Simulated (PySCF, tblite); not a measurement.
Isomers of C2H4F4PSi (doublet state), one GFN2-xTB conformer each. Single-point energies are computed at B3LYP/pcH-1 (PySCF, gas phase, no added dispersion term), electronic only. GFN2-xTB treats the open shell by occupation alone, and not every SCF solution was tested for stability.

```json
{"SMILES": "FC[Si@H]([PH])C(F)(F)F", "GFN2-xTB relative energy (kcal/mol)": "0.0"}
{"SMILES": "F[CH][Si@@H](P)C(F)(F)F", "GFN2-xTB relative energy (kcal/mol)": "21.2"}
```

Conformers: `[F:1][CH2:2][Si@H:3]([PH:4])[C:5]([F:6])([F:7])[F:8]` (doublet state) with F1–C2–Si3–P4 -60°, C2–Si3–P4–H 67°; `[F:1][CH:2][Si@@H:3]([PH2:4])[C:5]([F:6])([F:7])[F:8]` (doublet state) with F1–C2–Si3–P4 74°, C2–Si3–P4–H -80° and -173°.

Problem. What does B3LYP/pcH-1 give for the same structures?

Solution. 
| SMILES | B3LYP/pcH-1 E (Eh) | B3LYP/pcH-1 (kcal/mol) | GFN2-xTB (kcal/mol) | point group |
| --- | --- | --- | --- | --- |
| FC[Si@H]([PH])C(F)(F)F | -1108.84038 | 0.0 | 0.0 | C1 |
| F[CH][Si@@H](P)C(F)(F)F | -1108.81645 | 15.0 | 21.2 | C1 |

Both levels put the same isomer lowest. 

Problem. What happens when harmonic zero-point energies from GFN2-xTB frequencies are added?

Solution. 
```json
{"SMILES": "FC[Si@H]([PH])C(F)(F)F", "ZPE (kcal/mol)": "36.5", "electronic (kcal/mol)": "0.0", "with ZPE (kcal/mol)": "0.0"}
{"SMILES": "F[CH][Si@@H](P)C(F)(F)F", "ZPE (kcal/mol)": "34.4", "electronic (kcal/mol)": "15.0", "with ZPE (kcal/mol)": "12.9"}
```

The zero-point energies span 2.1 kcal/mol. The order is unchanged.

Wall time of the runs with 12 atoms in the input: PySCF (2 runs), 82 to 84 s each. They ran on one thread of Arm Neoverse V1 or Arm Neoverse V2. The hosts were shared with other jobs, which can slow a run.
